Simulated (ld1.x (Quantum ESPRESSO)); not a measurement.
Values are calculated unless marked as measured or tabulated.
Pseudopotentials across the periodic table

Generated with ld1.x 7.5 (TM, RRKJ, ultrasoft, PAW), atompaw 4.2 or ONCVPSP 4.0.1. The cutoff is in Ry: for ld1.x and atompaw files where the sum of valence levels is converged to 10 mRy in a Bessel basis, for ONCV files where the hardest occupied wave has 1 mHa per electron of residual kinetic energy. The error is the largest all-electron minus pseudo excitation energy over each file’s own four to seven test configurations (ionisations up to +4, promotions, holes and added fractions of an electron), all of which were solved. The labels leave out finer settings (local radius, basis sizes, second energies), which also bear on the numbers. Spin-polarised tests are not counted. The rows are a selection from randomly drawn settings: files with unsolved tests, undetermined cutoffs or missed reference levels are left out.

A true bound ghost makes a file unfit for plane-wave use even where its test errors are small: the radial tests pick states by their node count and pass the ghost by.

```tsv
element	potential	cutoff (Ry)	largest error (meV)	bound ghosts
Ne	PAW, Wu–Cohen, scalar-relativistic, rc 0.65/0.95 (sp), local smoothed, core correction yes, reference 2s2 2p6	90	-20	none
Co	TM, PBE, scalar-relativistic, rc 2.25/1.15/1.10 (spd), local p, core correction no, reference 3p6 3d7 4s0 4p0	180	-288	s
Ga	RRKJ, PBE, scalar-relativistic, rc 1.58/2.76 (sp), local smoothed, core correction yes, reference 4s2 4p1	18	-177	none
Ir	ultrasoft, PBE, scalar-relativistic, rc 2.15/2.80/1.50 (spd), local smoothed, core correction yes, reference 5d7 6s1.5 6p0.5	45	-596	s, p
Rn	TM, LDA (PZ), scalar-relativistic, rc 1.70/1.65 (sp), local smoothed, core correction yes, reference 6s2 6p4	45	+141	s, d, p
```

(1) Fill in the row for Ca: TM, LDA (PZ), scalar-relativistic, rc 2.50/4.20/2.80/3.65 (spdf), local s, core correction no, reference 3d1 4s1 4p0.

(2) Fill in the row for Se: ultrasoft, LDA (PZ), scalar-relativistic, rc 1.65/2.10/0.90/2.30 (spdf), local smoothed, core correction yes, reference 3d10 4s2 4p4.

Results:

(1) cutoff 21 Ry, largest error +425 meV, bound ghosts: none.

(2) cutoff 200 Ry, largest error -109 meV, bound ghosts: none.

Timing: 7 timed runs behind this needed 1.2 to 3.8 s of wall time each (median 1.9 s), on one thread (processor not recorded).
